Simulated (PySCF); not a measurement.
# Ce(NCS)4 at several levels of theory

Computed with PySCF 2.14.0 (density fitting, no spin-orbit coupling) at the geometry relaxed with TPSS:

```xyz
13
Ce(NCS)4 (singlet)
Ce    0.0000    0.0000    0.0000
N     1.2763    1.2763    1.2763
C     1.9801    1.9801    1.9801
S     2.8933    2.8933    2.8933
N    -1.2763   -1.2763    1.2763
C    -1.9801   -1.9801    1.9801
S    -2.8933   -2.8933    2.8933
N     1.2763   -1.2763   -1.2763
C     1.9801   -1.9801   -1.9801
S     2.8933   -2.8933   -2.8933
N    -1.2763    1.2763   -1.2763
C    -1.9801    1.9801   -1.9801
S    -2.8933    2.8933   -2.8933
```

| level | basis | state | HOMO (eV) | gap (eV) | charge on Ce1 (e) | population of f-type functions on Ce1 (polarisation alone where 4f lies in the core) | dipole about the centre of mass (D) | largest force component (eV/Å) |
| --- | --- | --- | --- | --- | --- | --- | --- | --- |
| TPSS | Ce lcecp-2-SVP with ECP46, N def2-SVP, C def2-SVP, S def2-SVP | singlet | – | – | 1.62 | 0.12 | 0.00 | 0.01 |
| HF | the same | singlet | – | – | 2.31 | 0.13 | 0.00 | 2.02 |
| BP86 | the same | singlet | – | – | 1.50 | 0.12 | 0.00 | 0.25 |
| M06-L | the same | singlet | – | – | 1.84 | 0.12 | 0.00 | 0.39 |
| TPSS | Ce lcecp-2-TZVP with ECP46, N def2-TZVP, C def2-TZVP, S def2-TZVP | singlet | – | – | 1.82 | 0.14 | 0.00 | 0.49 |

In the lcecp rows the 4f levels are missing from HOMO and gap, and the state counts the valence alone.

Charges are Mulliken's, which hang on the basis. The relaxation used the grid (50, 194), these runs (75, 302) or, all-electron (x2c bases, spin-free X2C Hamiltonian), (99, 590).

**Question.** What does r2SCAN with Ce lcecp-2-SVP with ECP46, N def2-SVP, C def2-SVP, S def2-SVP give here?

**Answer.** state singlet, charge on Ce1 (e) 1.68, population of f-type functions on Ce1 (polarisation alone where 4f lies in the core) 0.12, dipole about the centre of mass (D) 0.00, largest force component (eV/Å) 0.27. Time: 15 s on 4 threads of AMD EPYC 9R45 96-Core Processor (Zen 5) (shared host), from an already converged density.

No frequency check is given that shows the relaxed geometry to be a minimum.
